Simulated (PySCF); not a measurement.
C₅H₅F, SMILES C(#CC(=C)F)C. Heavy atoms are numbered as in [CH2:1]=[C:2]([F:3])[C:4]#[C:5][CH3:6]. Hydrogens are named by the atom that carries them.

Coordinates come from a B3LYP-D3(BJ)/def2-SVP optimisation.

Level of theory: B3LYP/def2-TZVP (PySCF).

Atomic charges (e), one atom of each kind:

```tsv
atom	Löwdin	IAO	meta-Löwdin	Mulliken
C1 (CH2)	-0.17	-0.35	-0.30	-0.31
C2	-0.32	0.30	0.30	0.22
F3	0.19	-0.28	-0.27	-0.20
C4	-0.05	___	-0.10	-0.06
C5	-0.07	___	-0.01	0.04
C6 (CH3)	-0.28	___	-0.32	-0.39
H on C1	0.14	___	0.14	0.13
H on C6	0.14	0.17	0.14	0.15
```

Question: Fill in the missing entries. (The exact figures need the calculation; the answer reports its results.)

Answer: 
- C4, IAO: -0.09
- C5, IAO: 0.00
- C6 (CH3), IAO: -0.42
- H on C1, IAO: 0.17

Question: Give the Mayer and Wiberg (Löwdin basis) orders of the bonds. (An estimate is asked for; the answer gives what the named calculation found.)

Answer: 
```tsv
bond	Mayer	Wiberg
C1–C2	1.80	2.01
C2–F3	1.07	1.68
C2–C4	1.12	1.29
C4–C5	2.89	2.68
C5–C6	0.91	1.38
```
